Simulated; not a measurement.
Program: an electronic-structure code. Geometries: PBE0-D4/def2-TZVP. ΔE: electronic, gas phase. CBS: MP2 limit from def2 TZ/QZ plus the TZ coupled-cluster correction, frozen cores. This one scheme is used for every species. DFT in def2-TZVPP. Each species was taken in one conformer, which may not be the lowest.

`CS[Si](Cl)(Cl)SC` + H–F → `CS[Si](F)(Cl)Cl` + CH₃SH  (ligand exchange at the Si–S bond)

| level | ΔE (kJ/mol) |
| --- | --- |
| r2SCAN0-D4 | -74.7 |
| SCS-MP2/def2-QZVPP | -73.1 |

Question: What does CCSD(T)/CBS give? (An estimate is asked.)

Answer: Computed: -68.5 kJ/mol. The listed levels differ from it by -6.2, -4.6 kJ/mol.

Largest T1 diagnostic among the species: 0.010.

The D4 term adds +20.2 kJ/mol with B3LYP and +11.5 kJ/mol with PBE0; it sums over pairs of atoms, weighted by their polarisabilities, and B3LYP, whose exchange is more repulsive, gets the larger term. In def2-TZVPP, CCSD(T) changes the Hartree–Fock value by +34.9 kJ/mol (the triples alone add +7.1 kJ/mol) and MP2 changes it by +46.3 kJ/mol. Leaving LDA and LC-ωPBE aside and taking each functional with its dispersion term where it has one, the values, not all of them listed here, spread over 32.1 kJ/mol, from CAM-B3LYP-D4 to revPBE-D4. LDA lies +6.7 kJ/mol from PBE without D4.

B3LYP here is the variant with VWN-RPA as its local correlation; programs differ in this.

CCSD(T)/CBS has its own doubt, a few kJ/mol and more with outer-core shells, so smaller differences from it don't rank the levels.

Wall times of runs on species here (2 to 13 atoms): revPBE-D4/def2-TZVPP single point (4 runs), 0.15 to 11 s each on 2 to 4 threads, plus one NVIDIA H100 GPU for one of the runs; PBE0-D4/def2-TZVP vibrational analysis (4 runs), 1.2 s to 2.9 min each on 2 to 4 threads, plus one NVIDIA H100 GPU for one of the runs. They ran on various AMD EPYC, Arm Neoverse and Intel Xeon processors (where recorded). Some hosts and some GPUs were shared, and the program was a development build.
